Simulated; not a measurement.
## Molecular dynamics of ClF$_{2}$HSi

Input:

```yaml
crystal:
  periodic: [false, false, false]
  atoms:
    - { symbol: Si, position_ang: [-0.001829, 0.0, 0.026019] }
    - { symbol: H, position_ang: [0.041424, 0.0, 1.477411] }
    - { symbol: Cl, position_ang: [1.994445, 0.0, -0.689448] }
    - { symbol: F, position_ang: [-0.76162, 1.31085, -0.561141] }
    - { symbol: F, position_ang: [-0.76162, -1.31085, -0.561141] }
basis:
  gaussian: { orbitals: STO-3G }
hamiltonian:
  xc: b3lyp
  dispersion: d4
md:
  timestep: 0.5
  n_steps: 150
  ensemble: nvt_langevin
  temperature: 400.0
  initial_velocities: maxwell_boltzmann
  seed: 671565
  friction: 0.001
```

Launched with:

```bash
$ dft run input.yaml --threads 1 --pin off --max-ram 2048MiB --backend cpu --events-out ev --progress --plain --runs-dir out
```

It starts from a relaxed structure.

Output, in part (step lines, the closing report, with atoms numbered from 0):

```
md step     0: t =     0.00 fs  T =   320.0 K  F+E_penalty+E_count = -25545.59783387 eV  E_kin = 0.206816 eV  (22 SCF iters)
[... lines left out ...]
Total energy: -25545.47274845 eV, -938.7788081622 hartree
Atom 0 at     0.003571     0.076715     0.117539 Å, force     1.024716    -1.946794    -0.349192 eV/Å
Atom 1 at     0.081167     0.257617     1.565522 Å, force     0.121551     0.299751    -0.248659 eV/Å
Atom 2 at     2.014558     0.032034    -0.795812 Å, force    -1.222624     0.048528     0.703597 eV/Å
Atom 3 at    -0.831273     1.168874    -0.708732 Å, force    -0.414272     0.639377    -0.192188 eV/Å
Atom 4 at    -0.709264    -1.392429    -0.168893 Å, force     0.490629     0.959138     0.086442 eV/Å
Dipole moment:    -0.502382     0.089397     0.376497 e Å
```

The steps, from the saved trajectory:

```tsv
time (fs)	T (K)	potential energy less start (eV)
0.0	320	0.000
2.5	301	0.016
5.0	236	0.049
7.5	205	0.086
10.0	155	0.113
12.5	163	0.114
15.0	189	0.106
17.5	193	0.099
20.0	195	0.097
22.5	179	0.111
25.0	155	0.123
27.5	145	0.119
30.0	167	0.102
32.5	207	0.077
35.0	237	0.062
37.5	217	0.070
40.0	195	0.097
42.5	146	0.135
45.0	107	0.161
47.5	101	0.168
50.0	143	0.152
52.5	202	0.124
55.0	239	0.099
57.5	267	0.084
60.0	297	0.073
62.5	336	0.068
65.0	349	0.070
67.5	330	0.076
70.0	299	0.102
72.5	265	0.122
75.0	258	0.125
```

All steps were run. The mean temperature of the second half is 42 % below the set value. A run of 0.075 ps of so small a system gives no equilibrium averages. Limits of this set-up: minimal basis.

The same pairs are bonded in the first frame and the last. Pairs count as bonded within 1.25 times the sum of covalent radii (0.12 Å more for H–H).

Last frame:

```xyz
5
Properties=species:S:1:pos:R:3
Si 0.004 0.077 0.117
H 0.081 0.258 1.565
Cl 2.015 0.032 -0.796
F -0.831 1.169 -0.709
F -0.709 -1.392 -0.169
```

Time of the run: 2.4 min on 1 thread of AMD EPYC 7B13 (Zen 3), with other jobs on the host, peak memory 0.11 GiB.
